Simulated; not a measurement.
Results of a calculation; reference values are marked as such.
Problem. Bh IV, configuration [Xe] 4f14 5d10 5f14 6s1 6p6 6d5 (not the ground configuration). Code: a radial shooting solver on a logarithmic mesh with Libxc functionals. Model: scalar-relativistic Kohn-Sham, exchange-only r2SCAN, spin-polarised, spherical densities, finite nucleus; open shells are filled with parallel spins first (spin-orbit coupling, left out, can overturn this in heavy ions); meta-GGA in the generalised Kohn-Sham scheme; Fermi nuclear charge, rms radius 5.97 fm (estimated from 0.836 A^(1/3) + 0.57 fm). Some entries of the table are withheld. Estimate them.

orbital  occ.  eigenvalue (eV)  r(max) (bohr)  <r> (bohr)
1s up       1        -170072.2       0.005937     0.01069
1s down     1        -170072.1       0.005937     0.01069
2s up       1        -33928.30        0.03746     0.04482
2s down     1        -33927.99        0.03746     0.04482
2p up       3        -26299.00        0.03389     0.04411
2p down     3        -26298.72        0.03389     0.04411
3s up       1        -9012.505         0.1076      0.1164
3s down     1        -9012.415         0.1076      0.1164
3p up       3        -6956.640         0.1146      0.1246
3p down     3        -6956.545         0.1146      0.1246
3d up       5        -5579.606        0.09472      0.1146
3d down     5        -5579.402        0.09472      0.1146
4s up       1        -2534.378         0.2385      0.2488
4s down     1        -2534.056         0.2385      0.2488
4p up       3        -1866.083         0.2629      0.2754
4p down     3        -1865.793         0.2629      0.2753
4d up       5        -1338.742         0.2655      0.2845
4d down     5        -1338.389         0.2655      0.2844
4f up       7        -831.1189         0.2254      0.2721
4f down     7        -830.7823         0.2254      0.2720
5s up       1        -647.3092         0.4804      0.4986
5s down     1        -646.5338         0.4805      0.4987
5p up       3        -430.0904         0.5436      0.5705
5p down     3        -429.4260         0.5438      0.5704
5d up       5        -242.2357         0.6000      0.6491
5d down     5        -241.4362         0.6000      0.6477
6s up       1        -131.4490         0.9786       1.056
6s down     0        -127.8502         0.9731       1.045
6p up       3         -76.8664          1.187       1.317
6p down     3         -71.6820          1.175       1.297
5f up       7         -69.0876         0.6842      0.8265
5f down     7         -67.4394         0.6820      0.8141
6d up       5              (1)          1.568       1.836
7s up       0         -32.1973          2.210       2.408
6d down     0              (2)          1.542       1.860
7s down     0         -26.6226          2.261       2.538
7p up       0         -20.4792          2.887       3.162

Solution. 
(1) 6d up eigenvalue (eV): -33.2977
(2) 6d down eigenvalue (eV): -27.1981

Run time: the run behind this took 0.3 s (wall time) on one thread (processor not recorded).
